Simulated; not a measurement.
O3+, configuration [He] 2s2 3p1 (not the ground configuration). All-electron calculation, scalar-relativistic Kohn-Sham, exchange-only PBE, spin-unpolarised, spherical densities, point nucleus. Program: a radial shooting solver on a logarithmic mesh with Libxc functionals.

Normalised radial functions P(r) = r R(r), r in bohr:

r	1s	3p
0.02204	0.8018	0.0046
0.02779	0.9654	0.0071
0.03505	1.1485	0.0109
0.04384	1.3392	0.0165
0.05529	1.5417	0.0251
0.06917	1.7278	0.0372
0.08724	1.8899	0.0551
0.11	1.9943	0.0803
0.1376	2.0134	0.1133
0.1736	1.9257	0.1576
0.2172	1.7286	0.2102
0.2739	1.4218	0.2717
0.3454	1.0524	0.3328
0.4321	0.6946	0.3774
0.5449	0.3849	0.3886
0.6817	0.1800	0.3412
0.8597	0.0638	0.2090
1.084	0.0165	-0.0099
1.356	0.0031	-0.2723
1.711	0.0003	-0.5268
2.14	0.0000	-0.6738
2.699	0.0000	-0.6623
3.404	0.0000	-0.4998
4.258	0.0000	-0.2914
5.37	0.0000	-0.1186
6.719	0.0000	-0.0331
8.473	0.0000	-0.0053

1s: eigenvalue -606.05 eV, 0 radial nodes, <r> = 0.199 bohr, 90 % of the charge inside 0.356 bohr. 3p: eigenvalue -24.856 eV, 1 radial node at r = 1.07 bohr, <r> = 2.59 bohr, 90 % of the charge inside 3.85 bohr.

Time and hardware: the run behind this took 0.05 s of wall time on one thread (processor not recorded).
